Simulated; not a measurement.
`C#[C][Zn][F]` + HCl → `[F][Zn][Cl]` + `C#C` at 600 K and 1 bar (ligand exchange at a Zn–C bond).

Program: an electronic-structure code. Geometries: PBE0-D4/def2-TZVP. ΔE: electronic, gas phase. CCSD(T)/CBS adds triple-zeta CCSD(T) − MP2 to the extrapolated MP2 energy (def2 sets, frozen cores). This one scheme is used for every species. Scalar relativity is left out up to krypton.

```csv
species,CCSD(T)/CBS energy (Eh),H − E (kJ/mol),S (J/(mol·K))
`C#[C][Zn][F]`,-1954.85244,95.8,344.9
HCl,-460.38127,35.4,207.2
`[F][Zn][Cl]`,-2338.03728,39.0,311.0
`C#C`,-77.22717,96.2,235.4
```

H − E and S are ideal-gas, rigid-rotor, harmonic terms from PBE0-D4/def2-TZVP. 1 Eh = 2625.50 kJ/mol, R = 8.31446 J/(mol·K).

Problem. By hand: ΔE, ΔH, ΔS and ΔG.

Solution. ΔE = (-2338.03728) + (-77.22717) − (-1954.85244) − (-460.38127) = -0.03074 Eh = -80.7 kJ/mol. Δ(H − E) = 39.0 + 96.2 − 95.8 − 35.4 = 4.0, so ΔH = -76.7 kJ/mol. ΔS = 311.0 + 235.4 − 344.9 − 207.2 = -5.7 J/(mol·K). ΔG = -76.7 − 600 × (-5.7)/1000 = -73.3 kJ/mol.

Problem. By hand: the equilibrium constant, and the temperature at which ΔG would vanish if ΔH and ΔS stayed fixed.

Solution. log₁₀ K = −ΔG/(RT ln 10) = 6.4. ΔG = 0 at ΔH/ΔS = 13456 K, far beyond where these terms or the molecules hold.

The number of gas molecules stays the same, so ΔS is small and ΔH decides. A doubt of 5 kJ/mol in ΔE shifts log₁₀ K by 0.4 here. These are equilibria of isolated gas molecules and say nothing of rates. Largest T1 diagnostic: 0.017 (customary marks: 0.02 for closed shells, 0.045 for open ones).

Wall-clock times of runs on species here (2 to 5 atoms): PBE0-D4/def2-TZVP relaxation (4 runs), 0.65 to 18 s each; PBE0-D4/def2-TZVP vibrational analysis (4 runs), 1.5 to 67 s each. They ran on 2 to 4 threads of Arm Neoverse V1 (where recorded). Some hosts were shared with other jobs. The program was a development build.
